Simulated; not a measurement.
Relaxation of [InCl3]+ (intended: bonds In1–Cl2, In1–Cl3, In1–Cl4; every atom displaced at random, sigma 0.20 A). Method: PBE0/def2-TZVP with def2 ECPs, unrestricted as run.

Input:
```yaml
crystal:
  periodic: [false, false, false]
  atoms:
    - { symbol: In, position_ang: [0.1559, -0.0091, -0.0046] }
    - { symbol: Cl, position_ang: [1.8955, -0.2974, -0.5951] }
    - { symbol: Cl, position_ang: [-0.8324, -1.0948, 2.0054] }
    - { symbol: Cl, position_ang: [-1.2189, 1.4013, -1.4057] }
basis:
  gaussian: { orbitals: def2-TZVP }
hamiltonian:
  xc: pbe0
total_charge: 1
magnetization:
  spin_polarized: true
  initial_magnetization: 1
relax:
  f_tol: 0.004
  max_steps: 150
  escape_saddle: false
```

Output:

```
[...]
mean field -42723.42814901 eV, -1570.0570254963 hartree, gradient 8.5e-6 eV, S^2 0.755458; 0 other end points of the search recorded, 0 dependent functions left out
the calculation of the forces begins
reference -42723.42818005 eV, -1570.0570266370 hartree; 36, 35 occupied and 125, 126 virtual orbitals, 1285 factors
relax step   2: F+E_penalty+E_count = -42723.42814901 eV  Δ(F+E_penalty+E_count) = -2.465e0 eV  max|allowed force component| = 1.297e0 eV/Å  Δτ_max = 0.1946 Å  (100 SCF iters, accepted)
these checks for a lower state are left out or cut short: starts, cluster_reference, orbital_swaps, neighbouring_geometries, increment
integrals: 0.10 GiB planned
1285 factors; their error is unknown
mean field: 1.22 GiB planned
mean field -42723.59501739 eV, -1570.0631577962 hartree, gradient 8.8e-6 eV, S^2 0.755918; 0 other end points of the search recorded, 0 dependent functions left out
the calculation of the forces begins
reference -42723.59504791 eV, -1570.0631589180 hartree; 36, 35 occupied and 125, 126 virtual orbitals, 1285 factors
relax step   3: F+E_penalty+E_count = -42723.59501739 eV  Δ(F+E_penalty+E_count) = -1.669e-1 eV  max|allowed force component| = 5.504e-1 eV/Å  Δτ_max = 0.2000 Å  (89 SCF iters, accepted)
these checks for a lower state are left out or cut short: starts, cluster_reference, orbital_swaps, neighbouring_geometries, increment
integrals: 0.10 GiB planned
1285 factors; their error is unknown
mean field: 1.22 GiB planned
mean field evaluation 96: about -42723.6571 eV, gradient 2.8e-5 eV
mean field -42723.65712044 eV, -1570.0654400414 hartree, gradient 8.5e-6 eV, S^2 0.759587; 0 other end points of the search recorded, 0 dependent functions left out
the calculation of the forces begins
reference -42723.65715030 eV, -1570.0654411385 hartree; 36, 35 occupied and 125, 126 virtual orbitals, 1285 factors
relax step   4: F+E_penalty+E_count = -42723.65712044 eV  Δ(F+E_penalty+E_count) = -6.210e-2 eV  max|allowed force component| = 1.068e0 eV/Å  Δτ_max = 0.1952 Å  (88 SCF iters, accepted)
these checks for a lower state are left out or cut short: starts, cluster_reference, orbital_swaps, neighbouring_geometries, increment
integrals: 0.10 GiB planned
1285 factors; their error is unknown
mean field: 1.22 GiB planned
mean field -42723.81398539 eV, -1570.0712047219 hartree, gradient 2.4e-5 eV, S^2 0.759488; 0 other end points of the search recorded, 0 dependent functions left out
the calculation of the forces begins
reference -42723.81401491 eV, -1570.0712058066 hartree; 36, 35 occupied and 125, 126 virtual orbitals, 1285 factors
relax step   5: F+E_penalty+E_count = -42723.81398539 eV  Δ(F+E_penalty+E_count) = -1.569e-1 eV  max|allowed force component| = 1.058e0 eV/Å  Δτ_max = 0.1968 Å  (57 SCF iters, accepted)
these checks for a lower state are left out or cut short: starts, cluster_reference, orbital_swaps, neighbouring_geometries, increment
integrals: 0.10 GiB planned
1285 factors; their error is unknown
mean field: 1.23 GiB planned
mean field -42723.99819713 eV, -1570.0779743783 hartree, gradient 2.4e-5 eV, S^2 0.757672; 0 other end points of the search recorded, 0 dependent functions left out
the calculation of the forces begins
reference -42723.99822631 eV, -1570.0779754506 hartree; 36, 35 occupied and 125, 126 virtual orbitals, 1285 factors
relax step   6: F+E_penalty+E_count = -42723.99819713 eV  Δ(F+E_penalty+E_count) = -1.842e-1 eV  max|allowed force component| = 5.435e-1 eV/Å  Δτ_max = 0.1954 Å  (53 SCF iters, accepted)
these checks for a lower state are left out or cut short: starts, cluster_reference, orbital_swaps, neighbouring_geometries, increment
integrals: 0.10 GiB planned
1285 factors; their error is unknown
mean field: 1.23 GiB planned
mean field -42724.06455918 eV, -1570.0804131390 hartree, gradient 2.4e-5 eV, S^2 0.755963; 0 other end points of the search recorded, 0 dependent functions left out
the calculation of the forces begins
reference -42724.06458822 eV, -1570.0804142061 hartree; 36, 35 occupied and 125, 126 virtual orbitals, 1285 factors
relax step   7: F+E_penalty+E_count = -42724.06455918 eV  Δ(F+E_penalty+E_count) = -6.636e-2 eV  max|allowed force component| = 1.877e-1 eV/Å  Δτ_max = 0.1980 Å  (45 SCF iters, accepted)
these checks for a lower state are left out or cut short: starts, cluster_reference, orbital_swaps, neighbouring_geometries, increment
integrals: 0.10 GiB planned
1285 factors; their error is unknown
mean field: 1.23 GiB planned
mean field evaluation 128: about -42724.0859 eV, gradient 2.0e-5 eV
mean field -42724.08588508 eV, -1570.0811968510 hartree, gradient 2.0e-5 eV, S^2 0.756360; 0 other end points of the search recorded, 0 dependent functions left out
the calculation of the forces begins
reference -42724.08591399 eV, -1570.0811979137 hartree; 36, 35 occupied and 125, 126 virtual orbitals, 1285 factors
relax step   8: F+E_penalty+E_count = -42724.08588508 eV  Δ(F+E_penalty+E_count) = -2.133e-2 eV  max|allowed force component| = 1.360e-1 eV/Å  Δτ_max = 0.0618 Å  (41 SCF iters, accepted)
these checks for a lower state are left out or cut short: starts, cluster_reference, orbital_swaps, neighbouring_geometries, increment
integrals: 0.10 GiB planned
1285 factors; their error is unknown
mean field: 1.23 GiB planned
mean field -42724.08950456 eV, -1570.0813298647 hartree, gradient 1.4e-5 eV, S^2 0.756335; 0 other end points of the search recorded, 0 dependent functions left out
the calculation of the forces begins
reference -42724.08953343 eV, -1570.0813309257 hartree; 36, 35 occupied and 125, 126 virtual orbitals, 1285 factors
relax step   9: F+E_penalty+E_count = -42724.08950456 eV  Δ(F+E_penalty+E_count) = -3.619e-3 eV  max|allowed force component| = 1.688e-2 eV/Å  Δτ_max = 0.0459 Å  (40 SCF iters, accepted)
these checks for a lower state are left out or cut short: starts, cluster_reference, orbital_swaps, neighbouring_geometries, increment
integrals: 0.10 GiB planned
1285 factors; their error is unknown
mean field: 1.23 GiB planned
mean field -42724.08927348 eV, -1570.0813213724 hartree, gradient 1.8e-5 eV, S^2 0.756359; 0 other end points of the search recorded, 0 dependent functions left out
the calculation of the forces begins
reference -42724.08930238 eV, -1570.0813224344 hartree; 36, 35 occupied and 125, 126 virtual orbitals, 1285 factors
relax step  10: F+E_penalty+E_count = -42724.08927348 eV  Δ(F+E_penalty+E_count) = +2.311e-4 eV  max|allowed force component| = 7.613e-2 eV/Å  Δτ_max = 0.0103 Å  (40 SCF iters, rejected (line search))
these checks for a lower state are left out or cut short: starts, cluster_reference, orbital_swaps, neighbouring_geometries, increment
integrals: 0.10 GiB planned
1285 factors; their error is unknown
mean field: 1.23 GiB planned
mean field -42724.08960060 eV, -1570.0813333941 hartree, gradient 1.3e-5 eV, S^2 0.756344; 0 other end points of the search recorded, 0 dependent functions left out
the calculation of the forces begins
reference -42724.08962948 eV, -1570.0813344553 hartree; 36, 35 occupied and 125, 126 virtual orbitals, 1285 factors
relax step  11: F+E_penalty+E_count = -42724.08960060 eV  Δ(F+E_penalty+E_count) = -9.604e-5 eV  max|allowed force component| = 4.767e-3 eV/Å  Δτ_max = 0.0050 Å  (42 SCF iters, accepted)
these checks for a lower state are left out or cut short: starts, cluster_reference, orbital_swaps, neighbouring_geometries, increment
integrals: 0.10 GiB planned
1285 factors; their error is unknown
mean field: 1.23 GiB planned
mean field -42724.08962321 eV, -1570.0813342249 hartree, gradient 1.3e-5 eV, S^2 0.756345; 0 other end points of the search recorded, 0 dependent functions left out
the calculation of the forces begins
reference -42724.08965209 eV, -1570.0813352861 hartree; 36, 35 occupied and 125, 126 virtual orbitals, 1285 factors
relax step  12: F+E_penalty+E_count = -42724.08962321 eV  Δ(F+E_penalty+E_count) = -2.261e-5 eV  max|allowed force component| = 5.068e-4 eV/Å  Δτ_max = 0.0044 Å  (42 SCF iters, accepted)
integrals: 0.10 GiB planned
1285 factors; their error is unknown
mean field: 1.23 GiB planned
mean field evaluation 160: about -42721.0025 eV, gradient 2.5e1 eV
mean field -42724.08962321 eV, -1570.0813342249 hartree, gradient 1.3e-5 eV, S^2 0.756345; 3 other end points of the search recorded, 0 dependent functions left out
the calculation of the forces begins
reference -42724.08965209 eV, -1570.0813352861 hartree; 36, 35 occupied and 125, 126 virtual orbitals, 1285 factors
Total energy: -42724.08965209 eV, -1570.0813352861 hartree
Atom 0 at    -0.156000    -0.174701     0.336657 Å, force    -0.000507     0.000128     0.000033 eV/Å
Atom 1 at     1.783942     0.037884    -1.003601 Å, force    -0.000033    -0.000117     0.000201 eV/Å
Atom 2 at    -1.003898    -1.118662     2.158234 Å, force     0.000394    -0.000133     0.000007 eV/Å
Atom 3 at    -0.623943     1.255479    -1.491291 Å, force     0.000146     0.000122    -0.000241 eV/Å
Dipole moment:     0.038067     0.041939    -0.081135 e Å
```

Vibrations at the relaxed geometry, end of the output:

```
these checks for a lower state are left out or cut short: stability, starts, cluster_reference, orbital_swaps, neighbouring_geometries, increment
integrals: 0.10 GiB planned
1285 factors; their error is unknown
mean field: 1.23 GiB planned
mean field -42724.08960584 eV, -1570.0813335866 hartree, gradient 2.1e-6 eV, S^2 0.756351; 0 other end points of the search recorded, 0 dependent functions left out
the calculation of the forces begins
reference -42724.08963468 eV, -1570.0813346463 hartree; 36, 35 occupied and 125, 126 virtual orbitals, 1285 factors
Total energy: -42724.08965255 eV, -1570.0813353031 hartree
Atom 0 at    -0.156000    -0.174701     0.336657 Å, force    -0.000379     0.000202    -0.000108 eV/Å
Atom 1 at     1.783942     0.037884    -1.003601 Å, force    -0.000135    -0.000023     0.000109 eV/Å
Atom 2 at    -1.003898    -1.118662     2.158234 Å, force     0.000249    -0.000195     0.000158 eV/Å
Atom 3 at    -0.623943     1.255479    -1.491291 Å, force     0.000264     0.000016    -0.000160 eV/Å
Dipole moment:     0.038068     0.041939    -0.081135 e Å
Vibrations: 60.61 81.77 167.92 252.35 342.34 458.79 cm⁻¹, zero-point energy 0.084543 eV
```

Outcome: the intended bonds are there; minimum. Spin–orbit coupling is left out, which matters for heavy atoms. <S²> = 0.76. Bonds are judged by distance (1.2 times the sum of covalent radii, 1.32 for bridging hydrogen, 1.5 where pieces are held stiffly; atoms across a flat four-ring of two O, N, S or halogen bridges, and doubly bridged s-block atoms, are not joined).
